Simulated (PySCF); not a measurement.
## Löwdin shares of the frontier orbitals

Species: Au(CO)F, CAuFO (singlet state).
Bonds: Au1–C2, Au1–F4, C2–O3.

Theory: TDDFT CAM-B3LYP/def2-SVPD, vertical, gas phase, core orbitals frozen in the response, def2 core potentials past Kr (PySCF 2.14.0, density-fitted response routines). Geometry: PBE0-D3(BJ)/def2-SVP; no solvent, vibrations or thermal averaging. Spin–orbit coupling is left out.

Kohn–Sham orbitals with the atoms that hold most of them (Löwdin shares over 4%, at most four atoms; ? is withheld):

```tsv
orbital	ε (eV)	atoms
LUMO+2	0.97	Au1 71%, F4 13%, O3 9%, C2 8%
LUMO+1	-1.31	C2 39%, Au1 30%, O3 27%
LUMO	-1.31	C2 39%, Au1 30%, O3 27%
HOMO	?	Au1 69%, F4 21%, C2 8%
HOMO-1	-10.79	F4 64%, Au1 28%
HOMO-2	-10.79	F4 64%, Au1 28%
HOMO-3	-11.96	Au1 99%
```

(1) What is the HOMO energy, and the HOMO–LUMO gap?

Results:

(1) ε(HOMO) = -10.51 eV; the gap is 9.20 eV (0.3380 hartree).

Within 0.005 eV of a neighbour in this list lie HOMO-2/HOMO-1 and LUMO/LUMO+1 (point group found: C∞v).

Question: The HOMO–LUMO gap is 9.20 eV. Where does the response calculation put the lowest singlet, and from which orbitals?

Answer: S1 is at 5.40 eV (f = 0.046), 3.80 eV below the gap, made of HOMO→LUMO/LUMO+1 (≥97%). S1/S2 lie within about 0.01 eV of each other. Without the coupling terms of the response equations the lowest excitation would equal the gap.

For S1 the Löwdin share of gold is 69% in HOMO and 30% in LUMO.

Next come S2 at 5.40 eV (f 0.046), HOMO→LUMO/LUMO+1 (≥97%); S3 at 5.72 eV (f 0.0000), HOMO-2/HOMO-1→LUMO/LUMO+1 (≥91%); S4 at 5.85 eV (f 0.0000), HOMO-2/HOMO-1→LUMO/LUMO+1 (≥83%); S5 at 5.85 eV (f 0.0000), HOMO-2/HOMO-1→LUMO/LUMO+1 (≥83%).

Orbitals of the list HOMO-3 to LUMO+2 that lie within 0.01 eV of each other are written together with a slash and their weights summed (≥ marks a lower bound); for degenerate orbitals outside that list single weights are arbitrary.

Hardware: one thread of an x86-64 server, no GPU, on a shared host. Cost: 43 s.
